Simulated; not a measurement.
trans-[Cr(NCS)2(acac)2]- (C12H14CrN2O4S2⁻). Charge -1, multiplicity 4. Geometry PBE-D4/def2-SVP, basis def2-TZVP.

```tsv
atom	x (Å)	y (Å)	z (Å)
C1	-1.859	-2.558	0.119
C2	1.858	2.550	-0.106
C3	-1.265	0.812	-2.503
C4	-2.376	1.584	-3.185
C5	-0.324	0.104	-3.286
C6	0.745	-0.648	-2.747
C7	1.699	-1.368	-3.680
C8	1.261	-0.815	2.501
C9	2.370	-1.591	3.183
C10	0.325	-0.101	3.283
C11	-0.745	0.650	2.744
C12	-1.691	1.380	3.677
Cr13	-0.002	-0.003	-0.001
N14	-1.155	-1.592	0.063
N15	1.150	1.587	-0.063
O16	-1.276	0.871	-1.230
O17	1.003	-0.789	-1.507
O18	1.270	-0.877	1.227
O19	-1.007	0.785	1.504
S20	-2.814	-3.868	0.194
S21	2.818	3.858	-0.164
H22	-2.327	1.525	-4.289
H23	-3.355	1.192	-2.840
H24	-2.328	2.646	-2.870
H25	-0.431	0.139	-4.379
H26	1.440	-1.235	-4.747
H27	1.702	-2.449	-3.433
H28	2.729	-0.997	-3.503
H29	2.334	-1.513	4.286
H30	2.302	-2.658	2.886
H31	3.350	-1.219	2.819
H32	0.434	-0.133	4.376
H33	-1.446	1.228	4.744
H34	-2.728	1.037	3.483
H35	-1.664	2.465	3.445
```

| run | HOMO (eV) | LUMO (eV) |
| --- | --- | --- |
| A | -2.90 | 0.92 |
| B | -1.84 | 0.19 |
| C | -1.37 | -0.05 |
| D | -2.51 | 0.56 |

HSE06 is defined as in plane-wave codes, on full-range PBE exchange. Single mean-field runs in def2-TZVP are fitted with def2-universal-jkfit. No other spin state of charge -1 was run.

HOMO and LUMO are taken over both spins.

Task: The runs used HSE06, PBE, PBE0, r2SCAN. Estimate which is which.

Result: A PBE0 (25 % exact exchange); B r2SCAN (0 % exact exchange); C PBE (0 % exact exchange); D HSE06 (range-separated). Exact exchange lowers occupied and raises empty levels; among semilocal functionals meta-GGAs tend to open the gap a little, and such runs are hard to tell apart. The gap grows from 1.33 eV (PBE) to 3.82 eV (PBE0).

Cost: 4 timed runs behind this (inputs of 35 atoms) took 10 to 12 s of wall time each, on one NVIDIA H100 GPU, with 4 threads of AMD EPYC 7R13. Among them: PBE-D4/def2-TZVP single point, 10 s. Launch command: `dft run in.yaml --threads 4 --pin off --events-out ev --progress --plain --max-ram 41984MiB --backend cuda --devices 0, --max-vram 37GiB`. The hosts and some GPUs were shared, so the times are rough. The program was a development build.
